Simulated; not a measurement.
Born–Oppenheimer molecular dynamics of AlClFH2N (6 atoms, charge 0, multiplicity 1). It starts from a relaxed structure.

All numbers below come from RHF/cc-pVDZ.

* ensemble: NVT, Langevin thermostat
* time step: 2.5 fs
* steps asked: 40
* set temperature: 1500 K
* friction: 0.001 /fs
* seed: 961600

First frame:

```xyz
6
Properties=species:S:1:pos:R:3
Al -0.073 0.024 -0.004
Cl -0.003 -0.378 2.064
F 1.357 0.377 -0.790
N -1.581 -0.002 -0.905
H -2.478 -0.201 -0.504
H -1.665 0.182 -1.886
```

Problem. What does the run give?

Solution. The run went to its last step.

```yaml
steps_done: 40
time_covered: 100 fs
mean_temperature_over_the_second_half: 358325 K
spread_of_the_potential_energy_over_the_second_half: 209.8 meV per atom
mean_potential_energy_of_the_second_half_above_the_start: 4627.9 meV per atom
```

The temperature shot up to 400000 K, far beyond the bath's, so the integration failed: the time step of 2.5 fs is too long for the fastest motions that this run met, and the later frames carry no physical meaning.

Problem. What happens to the structure?

Solution. Parted: Al1–Cl2 2.11 → 4.14 Å, Al1–N4 1.76 → 7.40 Å, N4–H5 1.00 → 181.50 Å, N4–H6 1.00 → 33.53 Å. It ends as AlF + Cl + H + H + N. Pairs count as bonded within 1.25 times the sum of covalent radii (0.12 Å more for H–H). This is one draw of velocities; another would differ in detail.

Problem. How do temperature and energy run in time?

Solution. 
```
time (fs)   T (K)  potential energy less start (eV)
      0.0    1250                             0.000
      7.5    1256                             1.739
     15.0    5357                             5.074
     22.5   95118                            24.621
     30.0  403032                            19.362
     37.5  394852                            22.831
     45.0  387152                            24.521
     52.5  378204                            25.372
     60.0  370665                            26.675
     67.5  363132                            27.555
     75.0  356594                            28.245
     82.5  351113                            28.656
     90.0  345894                            28.820
     97.5  341911                            29.080
```

The run took 67 s on 1 thread of Arm Neoverse V2 (shared host), peak memory 0.16 GiB.
